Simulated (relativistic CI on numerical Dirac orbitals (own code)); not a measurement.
## Radial parameters of At30+

Calculated at this level of theory: Dirac-Coulomb-Breit CI, separate exchange-only KLI orbitals for each configuration, QED by a radiative potential, unscaled Slater integrals (own radial code, finite nucleus).

Slater integrals F^k, G^k are unscaled and averaged over j, outside the closed core [Ar] 3d10 4d10; ζ comes from projecting the Hamiltonian with its Breit term on Σ l·s of the shell.

- 4s²4p⁶4f⁹: F^2(4f,4f) = 280420, F^4(4f,4f) = 182260, F^6(4f,4f) = 133110, ζ(4f) = 17218 cm⁻¹; <r>(4f) = 0.3715, <r^2>(4f) = 0.1588 (bohr units).
- 4s²4p⁶4f⁸5s: F^2(4f,4f) = 283020, F^4(4f,4f) = 184060, F^6(4f,4f) = 134460, ζ(4f) = 17575, G^3(4f,5s) = 39778 cm⁻¹; <r>(4f) = 0.3686, <r^2>(4f) = 0.1563, <r>(5s) = 0.6653, <r^2>(5s) = 0.4933 (bohr units).
- 4s²4p⁶4f⁷5s²: F^2(4f,4f) = 285790, F^4(4f,4f) = 185990, F^6(4f,4f) = 135900, ζ(4f) = 17936 cm⁻¹; <r>(4f) = 0.3656, <r^2>(4f) = 0.1537 (bohr units).

Averages of the first 7 configurations, taken without configuration mixing, which lowers the lowest level and can move excited configurations by several eV; other configurations of the list can lie among them:

| Configuration | Parity | States | Average energy above the lowest level (eV) |
| --- | --- | --- | --- |
| 4s²4p⁶4f⁹ | odd | 2002 | 27.8 |
| 4s²4p⁶4f⁸5s | even | 6006 | 184.6 |
| 4s²4p⁶4f⁷5s² | odd | 3432 | 353.2 |
| 4s²4p⁵4f¹⁰ | odd | 6006 | 631.1 |
| 4s4p⁶4f¹⁰ | even | 2002 | 876.5 |
| 4s²4p⁶4f⁸6s | even | 6006 | 558.9 |
| 4p⁶4f¹¹ | odd | 364 | 1728.2 |

The calculation behind this needed 0.96 s (wall time) on one thread (processor not recorded).
